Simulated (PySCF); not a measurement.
Several species in one continuum solvent.

Computed with PySCF at B3LYP/def2-SVPD, non-relativistic, each on one gas-phase PBE0-D3(BJ)/def2-SVP geometry that isn't relaxed in the solvent. The solvent is an IEF-PCM continuum (cavity from Bondi-type radii × 1.2). Specific hydrogen bonds and non-electrostatic terms are outside this model. Spin–orbit coupling is left out although an atom past zinc is present.

Question: Order them by E(solvent) − E(gas) in chloroform (ε = 4.711), most negative first (kcal/mol).
A. `c1(ccccc1B)C`
B. `[CH2:1]1[CH2:2][CH2:3][C:4]2([CH2:5]1)[CH2:6][CH2:7]2` with C5–C1–C2–C3 42°, C1–C2–C3–C4 -34°, C2–C3–C4–C5 13°, C3–C4–C5–C1 13°
C. `C1C[C@H]2C[C@@H]1CC2`
D. `[SH:1][c:2]1[cH:3][cH:4][c:5]([Br:6])[cH:7][cH:8]1` with H–S1–C2–C3 0°
E. `[CH:1]#[C:2][C@@H:3]([CH3:4])[CH:5]([CH3:6])[CH3:7]` with C2–C3–C5–C6 63°

Answer: D (-3.2), E (-2.0), A (-1.5), B (-0.7), C (-0.4).

```csv
SMILES,charge,ΔE (kcal/mol),polarisation term (kcal/mol),HOMO shift (eV),dipole gas (D),dipole solvent (D),atoms,"lowest singlet, gas (eV)","lowest singlet, solvent (eV)"
Sc1ccc(Br)cc1,0,-3.2,-3.6,+0.07,1.31,1.74,13,4.47,4.51
C#C[C@@H](C)C(C)C,0,-2.0,-2.2,-0.06,0.72,1.04,19,6.49,6.56
Bc1ccccc1C,0,-1.5,-1.7,+0.06,1.60,1.99,17,4.14,4.07
C1CCC2(C1)CC2,0,-0.7,-0.7,+0.09,0.24,0.29,19,6.97,6.99
C1C[C@H]2CC[C@@H]1C2,0,-0.4,-0.4,+0.11,0.10,0.11,19,7.44,7.44
```

The polarisation term is half the interaction of the solute with the induced surface charges. Singlets are vertical TDDFT energies (frozen core, non-equilibrium response), the lowest in each medium.

Timing: 10 timed runs behind this (TDDFT B3LYP/def2-SVPD; inputs of 13 to 19 atoms) needed 40 s to 3.2 min of wall time each (median 95 s), on one thread (processor not recorded).
